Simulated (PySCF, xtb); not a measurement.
C2H7FSi3, SMILES F[SiH2]C#C[SiH2][SiH3].

GFN2-xTB run with xtb at its own geometry gives an orbital gap of 3.61 eV and a dipole moment of 1.85 D.

Geometry: r2SCAN-D4/def2-SVP. This is a generated structure with no PubChem entry under its InChIKey; it may be hypothetical.

### Question
What does PBE/def2-TZVP run with PySCF give? (An estimate is asked for; the answer gives what the named calculation found.)

### Answer
gap 4.73 eV (levels -6.98 and -2.25 eV), dipole 1.48 D.
